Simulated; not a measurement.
## Nudged elastic band run: BFH7NSi

Input:

```yaml
crystal:
  periodic: [false, false, false]
  atoms:
    - { symbol: B, position_ang: [0.083802, -0.786072, -0.37416] }
    - { symbol: H, position_ang: [-0.209762, -1.943221, -0.195582] }
    - { symbol: "N", position_ang: [1.283624, -0.410021, -0.971996] }
    - { symbol: H, position_ang: [1.970885, -1.082776, -1.286346] }
    - { symbol: H, position_ang: [1.541854, 0.560675, -1.115214] }
    - { symbol: F, position_ang: [-0.777762, 0.167007, 0.024893] }
    - { symbol: Si, position_ang: [0.074057, 2.846987, 1.383136] }
    - { symbol: H, position_ang: [0.470041, 4.120495, 2.054353] }
    - { symbol: H, position_ang: [1.072249, 2.557101, 0.312792] }
    - { symbol: H, position_ang: [-1.278373, 3.009475, 0.786033] }
    - { symbol: H, position_ang: [0.081286, 1.748651, 2.386891] }
basis:
  gaussian: { orbitals: def2-SVP }
hamiltonian:
  xc: b3lyp
  dispersion: d4
neb:
  order_check: false
  images: 9
  f_tol: 0.05
  max_iterations: 60
  final_atoms:
    - { symbol: B, position_ang: [0.70356126, 0.418242, -0.22237786] }
    - { symbol: H, position_ang: [-1.3209472, -0.11252316, 2.31596729] }
    - { symbol: "N", position_ang: [1.53650131, 0.14556943, -1.30762627] }
    - { symbol: H, position_ang: [1.6930426, -0.79954774, -1.6465858] }
    - { symbol: H, position_ang: [2.03354667, 0.86132888, -1.82232697] }
    - { symbol: F, position_ang: [0.09586707, -0.6267015, 0.38021707] }
    - { symbol: Si, position_ang: [0.38458984, 2.30731484, 0.46928726] }
    - { symbol: H, position_ang: [0.83886582, 2.454724, 1.88578553] }
    - { symbol: H, position_ang: [1.13880907, 3.30237463, -0.35850148] }
    - { symbol: H, position_ang: [-1.06378549, 2.67309451, 0.41443313] }
    - { symbol: H, position_ang: [-1.72814996, 0.16442512, 2.8965281] }
  initial_path:
    images:
      - { positions_ang: [[0.083802, -0.786072, -0.37416], [-0.209762, -1.943221, -0.195582], [1.283624, -0.410021, -0.971996], [1.970885, -1.082776, -1.286346], [1.541854, 0.560675, -1.115214], [-0.777762, 0.167007, 0.024893], [0.074057, 2.846987, 1.383136], [0.470041, 4.120495, 2.054353], [1.072249, 2.557101, 0.312792], [-1.278373, 3.009475, 0.786033], [0.081286, 1.748651, 2.386891]] }
      - { positions_ang: [[0.06471839, -0.62831857, -0.29785756], [-0.16766601, -1.55273701, 0.15299221], [1.29177349, -0.33073074, -0.93325907], [1.93272104, -1.05362042, -1.23505109], [1.58995536, 0.62828704, -1.10498], [-0.85419204, 0.13579993, -0.10878813], [0.08233136, 2.705069, 1.2478784], [0.51659611, 3.73207187, 2.05204745], [1.04777249, 2.62634671, 0.20733209], [-1.26742675, 2.95114308, 0.77815102], [0.07531755, 1.57499013, 2.24633467]] }
      - { positions_ang: [[0.04563479, -0.47056514, -0.22155512], [-0.12557003, -1.16225303, 0.50156643], [1.29992298, -0.25144049, -0.89452213], [1.89455708, -1.02446483, -1.18375619], [1.63805672, 0.69589907, -1.09474599], [-0.93062207, 0.10459286, -0.24246926], [0.09060573, 2.56315099, 1.1126208], [0.56315122, 3.34364873, 2.04974191], [1.02329598, 2.69559241, 0.10187218], [-1.25648049, 2.89281116, 0.77026904], [0.0693491, 1.40132926, 2.10577834]] }
      - { positions_ang: [[0.02655118, -0.31281171, -0.14525268], [-0.08347404, -0.77176904, 0.85014064], [1.30807248, -0.17215023, -0.8557852], [1.85639311, -0.99530925, -1.13246128], [1.68615807, 0.76351111, -1.08451199], [-1.00705211, 0.07338579, -0.3761504], [0.09888009, 2.42123299, 0.9773632], [0.60970633, 2.9552256, 2.04743636], [0.99881947, 2.76483812, -0.00358772], [-1.24553424, 2.83447925, 0.76238706], [0.06338065, 1.22766839, 1.96522201]] }
      - { positions_ang: [[0.00746758, -0.15505828, -0.06895024], [-0.04137806, -0.38128506, 1.19871485], [1.31622197, -0.09285998, -0.81704826], [1.81822915, -0.96615367, -1.08116637], [1.73425943, 0.83112314, -1.07427799], [-1.08348214, 0.04217872, -0.50983153], [0.10715446, 2.27931499, 0.84210561], [0.65626144, 2.56680246, 2.04513081], [0.97434296, 2.83408382, -0.10904763], [-1.23458799, 2.77614733, 0.75450508], [0.0574122, 1.05400752, 1.82466568]] }
      - { positions_ang: [[-0.01161603, 0.00269515, 0.0073522], [0.00071793, 0.00919893, 1.54728907], [1.32437146, -0.01356972, -0.77831133], [1.78006519, -0.93699808, -1.02987146], [1.78236079, 0.89873518, -1.06404399], [-1.15991218, 0.01097165, -0.64351266], [0.11542882, 2.13739699, 0.70684801], [0.70281655, 2.17837933, 2.04282527], [0.94986645, 2.90332953, -0.21450754], [-1.22364173, 2.71781541, 0.74662309], [0.05144375, 0.88034665, 1.68410935]] }
      - { positions_ang: [[0.13141943, 0.08580452, -0.03859382], [-0.2636151, -0.01514549, 1.70102471], [1.36679743, 0.01825811, -0.88417432], [1.76266067, -0.90950801, -1.15321433], [1.83259797, 0.89125392, -1.21570058], [-0.90875633, -0.11656298, -0.43876672], [0.16926102, 2.17138056, 0.65933586], [0.73002641, 2.23364826, 2.01141732], [0.98765497, 2.98313855, -0.24330633], [-1.19167049, 2.70887123, 0.6801851], [-0.30447499, 0.73716235, 1.9265931]] }
      - { positions_ang: [[0.27445489, 0.16891389, -0.08453983], [-0.52794812, -0.03948991, 1.85476036], [1.4092234, 0.05008594, -0.9900373], [1.74525615, -0.88201795, -1.2765572], [1.88283514, 0.88377266, -1.36735718], [-0.65760048, -0.24409761, -0.23402077], [0.22309323, 2.20536413, 0.61182371], [0.75723626, 2.2889172, 1.98000937], [1.0254435, 3.06294757, -0.27210512], [-1.15969924, 2.69992705, 0.61374711], [-0.66039373, 0.59397804, 2.16907685]] }
      - { positions_ang: [[0.41749035, 0.25202326, -0.13048584], [-0.79228115, -0.06383432, 2.008496], [1.45164937, 0.08191377, -1.09590029], [1.72785163, -0.85452788, -1.39990007], [1.93307232, 0.8762914, -1.51901378], [-0.40644463, -0.37163224, -0.02927483], [0.27692543, 2.2393477, 0.56431156], [0.78444612, 2.34418613, 1.94860143], [1.06323202, 3.14275659, -0.3009039], [-1.12772799, 2.69098287, 0.54730911], [-1.01631247, 0.45079373, 2.4115606]] }
      - { positions_ang: [[0.56052581, 0.33513263, -0.17643185], [-1.05661417, -0.08817874, 2.16223165], [1.49407534, 0.1137416, -1.20176328], [1.71044712, -0.82703781, -1.52324293], [1.9833095, 0.86881014, -1.67067037], [-0.15528878, -0.49916687, 0.17547112], [0.33075763, 2.27333127, 0.51679941], [0.81165597, 2.39945507, 1.91719348], [1.10102054, 3.22256561, -0.32970269], [-1.09575674, 2.68203869, 0.48087112], [-1.37223121, 0.30760943, 2.65404435]] }
      - { positions_ang: [[0.70356126, 0.418242, -0.22237786], [-1.3209472, -0.11252316, 2.31596729], [1.53650131, 0.14556943, -1.30762627], [1.6930426, -0.79954774, -1.6465858], [2.03354667, 0.86132888, -1.82232697], [0.09586707, -0.6267015, 0.38021707], [0.38458984, 2.30731484, 0.46928726], [0.83886582, 2.454724, 1.88578553], [1.13880907, 3.30237463, -0.35850148], [-1.06378549, 2.67309451, 0.41443313], [-1.72814996, 0.16442512, 2.8965281]] }
```

Launched with:

```bash
$ dft run input.yaml --threads 2 --pin off --max-ram 3072MiB --backend cpu --events-out ev --progress --plain --runs-dir out
```

Output, in part (warnings, iteration lines, the closing report on the highest movable image, with atoms numbered from 0):

```
NEB end point (image 0): max|allowed force component| = 1.513e-2 eV/Å (the criterion of neb.relax_end_points is 1.000e-2)
NEB end point (image 10): max|allowed force component| = 1.183e-2 eV/Å (the criterion of neb.relax_end_points is 1.000e-2)
NEB iter   1: max|band force component| = 3.099e1 eV/Å  barrier→ = 6.0255 eV  barrier← = 5.5045 eV  Δτ_max = 0.2000 Å  (279 SCF iters)
NEB iter   2: max|band force component| = 4.817e0 eV/Å  barrier→ = 3.9350 eV  barrier← = 3.4140 eV  Δτ_max = 0.2000 Å  (282 SCF iters)
NEB iter   3: max|band force component| = 2.470e0 eV/Å  barrier→ = 3.0611 eV  barrier← = 2.5402 eV  Δτ_max = 0.2000 Å  (259 SCF iters)
NEB iter   4: max|band force component| = 1.078e0 eV/Å  barrier→ = 2.7630 eV  barrier← = 2.2421 eV  Δτ_max = 0.2000 Å  (249 SCF iters)
NEB iter   5: max|band force component| = 1.014e0 eV/Å  barrier→ = 2.5099 eV  barrier← = 1.9890 eV  Δτ_max = 0.2000 Å  (254 SCF iters)
NEB iter   6: max|band force component| = 1.206e0 eV/Å  barrier→ = 2.2557 eV  barrier← = 1.7348 eV  Δτ_max = 0.1003 Å  (257 SCF iters)
NEB iter   7: max|band force component| = 1.034e0 eV/Å  barrier→ = 2.0802 eV  barrier← = 1.5593 eV  Δτ_max = 0.0999 Å  (262 SCF iters)
NEB iter   8: max|band force component| = 9.519e-1 eV/Å  barrier→ = 1.9240 eV  barrier← = 1.4030 eV  CI = image 5  Δτ_max = 0.1952 Å  (262 SCF iters)
NEB iter   9: max|band force component| = 7.168e-1 eV/Å  barrier→ = 2.3553 eV  barrier← = 1.8344 eV  CI = image 5  Δτ_max = 0.2000 Å  (261 SCF iters)
NEB iter  10: max|band force component| = 3.324e0 eV/Å  barrier→ = 2.6068 eV  barrier← = 2.0858 eV  CI = image 5  Δτ_max = 0.0989 Å  (257 SCF iters)
NEB iter  11: max|band force component| = 1.196e0 eV/Å  barrier→ = 2.3487 eV  barrier← = 1.8278 eV  CI = image 5  Δτ_max = 0.1963 Å  (260 SCF iters)
NEB iter  12: max|band force component| = 4.712e-1 eV/Å  barrier→ = 2.4349 eV  barrier← = 1.9140 eV  CI = image 5  Δτ_max = 0.1258 Å  (255 SCF iters)
NEB iter  13: max|band force component| = 1.900e-1 eV/Å  barrier→ = 2.3975 eV  barrier← = 1.8766 eV  CI = image 5  Δτ_max = 0.1015 Å  (252 SCF iters)
NEB iter  14: max|band force component| = 4.127e-1 eV/Å  barrier→ = 2.3814 eV  barrier← = 1.8605 eV  CI = image 5  Δτ_max = 0.0509 Å  (245 SCF iters)
NEB iter  15: max|band force component| = 3.721e-1 eV/Å  barrier→ = 2.3728 eV  barrier← = 1.8518 eV  CI = image 5  Δτ_max = 0.0509 Å  (240 SCF iters)
NEB iter  16: max|band force component| = 2.965e-1 eV/Å  barrier→ = 2.3658 eV  barrier← = 1.8448 eV  CI = image 5  Δτ_max = 0.1016 Å  (243 SCF iters)
NEB iter  17: max|band force component| = 9.732e-2 eV/Å  barrier→ = 2.3553 eV  barrier← = 1.8344 eV  CI = image 5  Δτ_max = 0.1165 Å  (240 SCF iters)
NEB iter  18: max|band force component| = 1.103e-1 eV/Å  barrier→ = 2.3515 eV  barrier← = 1.8305 eV  CI = image 5  Δτ_max = 0.0586 Å  (248 SCF iters)
NEB iter  19: max|band force component| = 8.769e-2 eV/Å  barrier→ = 2.3504 eV  barrier← = 1.8294 eV  CI = image 5  Δτ_max = 0.0584 Å  (242 SCF iters)
NEB iter  20: max|band force component| = 1.308e-1 eV/Å  barrier→ = 2.3501 eV  barrier← = 1.8292 eV  CI = image 5  Δτ_max = 0.0293 Å  (246 SCF iters)
NEB iter  21: max|band force component| = 4.690e-2 eV/Å  barrier→ = 2.3501 eV  barrier← = 1.8291 eV  CI = image 5  Δτ_max = 0.0000 Å  (449 SCF iters)
Total energy: -12869.69215525 eV, -472.9524633149 hartree
Atom 0 at     0.093692     0.263908     0.055168 Å, force     0.009436    -0.006436     0.001291 eV/Å
Atom 1 at    -0.062716    -0.582357     1.110024 Å, force    -0.001346    -0.000492    -0.001998 eV/Å
Atom 2 at     1.473818     0.046785    -0.372164 Å, force    -0.006713    -0.010786    -0.016209 eV/Å
Atom 3 at     1.696878    -0.895864    -0.683049 Å, force     0.000584     0.007091     0.005321 eV/Å
Atom 4 at     1.821982     0.706703    -1.062878 Å, force    -0.000322     0.001637     0.008916 eV/Å
Atom 5 at    -1.024349     0.103572    -0.744942 Å, force     0.000986    -0.000112     0.003725 eV/Å
Atom 6 at     0.093823     2.309709     0.795875 Å, force    -0.002071     0.002264     0.001817 eV/Å
Atom 7 at     1.015484     2.587588     1.935955 Å, force    -0.000570     0.000481    -0.000801 eV/Å
Atom 8 at     0.628815     2.959346    -0.438656 Å, force    -0.000178     0.000554     0.000909 eV/Å
Atom 9 at    -1.254028     2.870839     1.101502 Å, force     0.000730     0.001221     0.000081 eV/Å
Atom 10 at    -0.171498     0.418072     1.307965 Å, force    -0.000537     0.004578    -0.003054 eV/Å
Dipole moment:     0.210151    -0.076395     0.140153 e Å
```

The run converged. Neighbouring images differ by up to 1.6 eV, so the band resolves the path poorly. A vibrational analysis at the climbing image gives one clearly imaginary mode, 974i cm⁻¹: a first-order saddle point. The orbitals stay closed-shell, which can raise the energy where a bond breaks towards radicals; this wasn't checked here.

Final band (atoms are numbered from 1 in the order of the input):

```csv
image,path coordinate (Å),energy (eV),B1–H2 (Å),Si7–H11 (Å),B1–Si7 (Å)
0,0.00,0.00,1.21,1.49,4.04
1,0.98,0.00,1.21,1.49,3.82
2,1.95,0.02,1.21,1.49,3.63
3,2.93,0.10,1.21,1.48,3.32
4,3.90,0.79,1.21,1.51,2.75
5,4.88,2.35,1.36,1.98,2.18
6,6.11,0.95,2.26,2.67,2.04
7,7.35,0.57,2.79,3.59,2.04
8,8.58,0.53,3.03,4.10,2.04
9,9.82,0.52,3.28,4.15,2.04
10,11.05,0.52,3.29,3.87,2.04
```

Time of the run: 3.8 min on 2 threads of Intel(R) Xeon(R) 6975P-C (Granite Rapids), on a shared host, peak memory 0.2 GiB.
